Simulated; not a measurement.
A made-up structure of C2H5NSi, singlet:

```json
{"atom": "C1", "x (Å)": "-1.0520", "y (Å)": "0.6126", "z (Å)": "-0.3653"}
{"atom": "Si2", "x (Å)": "0.0636", "y (Å)": "-0.7226", "z (Å)": "-0.8278"}
{"atom": "C3", "x (Å)": "0.8195", "y (Å)": "-0.6801", "z (Å)": "0.5357"}
{"atom": "N4", "x (Å)": "1.1511", "y (Å)": "-1.0653", "z (Å)": "1.4342"}
{"atom": "H5", "x (Å)": "-1.6511", "y (Å)": "0.4895", "z (Å)": "0.6312"}
{"atom": "H6", "x (Å)": "-1.6744", "y (Å)": "0.4375", "z (Å)": "-1.0760"}
{"atom": "H7", "x (Å)": "-0.5537", "y (Å)": "1.6774", "z (Å)": "-0.3769"}
{"atom": "H8", "x (Å)": "1.1678", "y (Å)": "-0.3269", "z (Å)": "-1.9332"}
{"atom": "H9", "x (Å)": "1.7292", "y (Å)": "-0.4220", "z (Å)": "1.9781"}
```

It is relaxed with PBE-D4/def2-SVP and then PBE0-D4/def2-TZVP. Atoms count as bonded within 1.22 times the sum of their covalent radii (H–H: 0.88 Å). The end point is not checked to be a true minimum.

Task: Does its bonding change? (Judge from chemistry; the calculation decides.)

Result: Computed: No: no bond forms or breaks.

Where it ends: The first stage lowers the energy by 5.18 eV in 11 steps. It ends as C₂H₅NSi (C[SiH]=C=N):
C1  (-1.243, 0.718, -0.552)
Si2  (0.033, -0.656, -0.786)
C3  (1.017, -0.775, 0.701)
N4  (1.522, -1.241, 1.691)
H5  (-1.764, 0.583, 0.398)
H6  (-1.988, 0.654, -1.347)
H7  (-0.799, 1.714, -0.574)
H8  (1.062, -0.295, -1.805)
H9  (2.159, -0.702, 2.273)
(Å)

For scale, one of the runs: PBE0-D4/def2-TZVP relaxation, 160 basis functions, launched by `dft run in.yaml --threads 2 --pin off --events-out ev --progress --plain --max-ram 4352MiB`. Hardware: 2 CPU threads of an Arm Neoverse V2, shared host. Wall time about 22 s.
